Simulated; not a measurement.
Reactions of CH8FGeNOSi (`C[N]([GeH3])[SiH](O)F`).

Gas-phase electronic energies from the program, PBE0-D4/def2-TZVP geometries. CCSD(T)/CBS is the MP2 limit (def2-TZVPP, def2-QZVPP) plus CCSD(T) − MP2 in def2-TZVPP, frozen cores. This one scheme is used for every species. DFT in def2-TZVPP. For Br, Ga, Ge, Se outer-core shells are correlated without core-valence functions, which leaves a few kJ/mol of doubt a bond. Scalar relativity is left out up to krypton. One conformer a species, not always the lowest.

| reaction | CCSD/CBS(def2) (kJ/mol) | PBE0-D4 (kJ/mol) |
| --- | --- | --- |
| `C[N]([GeH3])[SiH](O)F` + `CN[SiH2]Cl` → `CN([SiH2]Cl)[SiH](O)F` + `C[NH][GeH3]` | 15 | 14 |
| `C[N]([GeH3])[SiH](O)F` + `[OH][Ga]([Br])[O][SiH3]` → `C[O][Ga]([Br])[O][SiH3]` + `O[SiH](F)[NH][GeH3]` | 20 | 21 |
| `C[N]([GeH3])[SiH](O)F` + `C[SiH](Cl)[SiH2]O` → `C[SiH](Cl)[GeH3]` + `CN([SiH2]O)[SiH](O)F` | -86 | -83 |
| `C[N]([GeH3])[SiH](O)F` + H₂S → `O[SiH](F)S` + `C[NH][GeH3]` | 24 | 15 |
| `C[N]([GeH3])[SiH](O)F` + `C[SeH]` → `C[Se][SiH](O)F` + `C[NH][GeH3]` | 22 | 14 |

Q: Give the CCSD(T)/CBS values in the same order. (An estimate is asked.)

A: The calculation gave: 14, 22, -86, 24, 21 kJ/mol.

Largest T1 diagnostic: 0.012, for `C[O][Ga]([Br])[O][SiH3]`.

Wall times of runs on species here: PBE0-D4/def2-TZVP vibrational analysis (8 runs), 2.9 s to 2.8 min each. They ran on 2 to 4 threads of AMD EPYC 7R13 or Arm Neoverse V2 (where recorded), plus one NVIDIA H100 GPU for 2 of the runs. Some shared hosts and GPUs; development build.
